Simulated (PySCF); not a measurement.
**Ionisation energy of Es by level of theory**

Es [Rn] 5f11 7s2 (high-spin determinant) → Es⁺ [Rn] 5f11 7s1 (high-spin determinant), as a difference of total energies. All numbers are calculated (PySCF 2.14, the spin-free X2C one-electron Hamiltonian (Gaussian nucleus), in cc-pVDZ-X2C (9s8p6d4f1g, 100 functions)). Correlated levels: valence: [Xe] 4f14 5d10 frozen; valence and next inner shell: [Kr] 4d10 4f14 frozen. The calculations carry no spin-orbit coupling.

```
                                method  ionisation energy (eV)  error (eV)
                                   UHF                   5.162      -1.206
                                   LDA                   6.634      +0.266
                                   PBE                   6.363      -0.005
                                  PBE0                   6.200      -0.168
                                r2SCAN                   6.093      -0.275
                         MP2 (valence)                   6.242      -0.126
                     SCS-MP2 (valence)                   6.231      -0.137
    MP2 (valence and next inner shell)                   6.275      -0.093
SCS-MP2 (valence and next inner shell)                   6.249      -0.119
```

Reference: 6.368 eV (measured; NIST Atomic Spectra Database, ionization energies).

Errors of the correlated levels include the incompleteness of this basis and the frozen core.

One determinant can mix LS terms or lose the atom's symmetry, so its energy needn't be that of a pure term.
